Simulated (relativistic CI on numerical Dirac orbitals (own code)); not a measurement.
**One change at a time: Fl⁸⁷⁺**

Base calculation: Dirac-Coulomb-Breit CI, orbitals from a KLI potential per configuration, model QED, unscaled Slater integrals.

CI space (outside the closed core [Ne]): 3s2 3p6 3d9, 3s2 3p5 3d10, 3s 3p6 3d10, 3s2 3p6 3d8 4s, 3s2 3p6 3d8 4p, 3s2 3p6 3d8 4d, 3s2 3p4 3d10 4s, 3s2 3p5 3d9 4s, 3s2 3p6 3d8 4f, 3s2 3p6 3d7 4s2, 3s2 3p4 3d10 4p, 3s2 3p6 3d7 4s 4p, 3s2 3p5 3d9 4p, 3s2 3p4 3d10 4d, 3s2 3p6 3d7 4s 4d, 3s2 3p6 3d8 5s, 3s2 3p6 3d7 4p2, 3s2 3p5 3d8 4s2, 3s2 3p5 3d9 4d, 3s 3p5 3d10 4s, 3s2 3p6 3d8 5p, 3s2 3p5 3d9 4f, 3s2 3p6 3d7 4p 4d, 3s2 3p5 3d8 4s 4p, 3s2 3p6 3d8 5d, 3s 3p6 3d9 4s, 3s 3p5 3d10 4p, 3s2 3p6 3d8 5f, 3s2 3p6 3d8 5g, 3s2 3p6 3d7 4d2, 3s2 3p5 3d8 4s 4d, 3s 3p5 3d10 4d, 3s2 3p5 3d8 4p2, 3s2 3p4 3d9 4s2, 3s2 3p6 3d8 6s, 3s 3p6 3d9 4p. Levels of other configurations are missing.

Variants: (1) Breit term removed. Shifts of the energy above 3s2 3p6 3d9 2D_5/2, in eV, for the lowest level and the first level of each name with at least 55 % of one term (blank where a level changes its place among those of its configuration and J or its character, or is not in the variant):

| Level | Base | Δ(1) |
| --- | --- | --- |
| 3s2 3p6 3d9 2D_5/2 | 0.00 | 0.00 |
| 3s2 3p6 3d9 2D_3/2 | 517.75 | +7.52 |
| 3s2 3p5 3d10 2P°_3/2 | 1213.03 | +10.39 |
| 3s2 3p6 3d8 4s 4F_9/2 | 4116.03 | +3.94 |
| 3s2 3p6 3d8 4s 2F_7/2 | 4122.42 | +3.36 |
| 3s2 3p6 3d8 4s 2S_1/2 | 4174.66 | -3.42 |
| 3s2 3p5 3d10 2P°_1/2 | 4264.68 | +41.25 |
| 3s2 3p6 3d8 4p 2P°_1/2 | 4378.13 | -11.01 |
| 3s2 3p6 3d8 4s 4F_7/2 | 4634.53 | +10.54 |
| 3s2 3p6 3d8 4s 4F_5/2 | 4636.67 | +9.89 |
| 3s2 3p6 3d8 4s 2G_9/2 | 4657.48 | +13.85 |
| 3s2 3p6 3d8 4s 2G_7/2 | 4659.68 | +13.02 |
| 3s2 3p6 3d8 4s 2P_1/2 | 4667.55 | +6.15 |
| 3s 3p6 3d10 2S_1/2 | 4743.01 | +18.93 |
| 3s2 3p6 3d8 4p 2H°_9/2 | 4860.50 | +6.81 |
| 3s2 3p6 3d8 4s 4F_3/2 | 5163.55 | +17.18 |
| 3s2 3p5 3d9 4s 4F°_9/2 | 5292.90 | +13.93 |
| 3s2 3p5 3d9 4s 2F°_7/2 | 5304.21 | +13.78 |
| 3s2 3p5 3d9 4s 4D°_7/2 | 5339.17 | +13.01 |
| 3s2 3p5 3d9 4s 2P°_1/2 | 5361.43 | +9.54 |
| 3s2 3p5 3d9 4s 2P°_3/2 | 5363.00 | +10.11 |
| 3s2 3p6 3d8 4p 4G°_11/2 | 5440.60 | +7.81 |

At this charge energies of transitions that change n are usually good to better than 1 %, and those within a shell (Δn = 0) to a few per cent.

Ionisation energy from the two ground configurations alone: base 13035.6 eV; Breit term removed 13052.8 eV.

LS names give the leading component of a level, which can be under half, so a name can repeat, a term be missing and a line seem to break the LS rules.

Time and hardware: of two timed runs behind this, the shorter took 2.8 s of wall time and the longer 3.9 s, on one thread (processor not recorded).
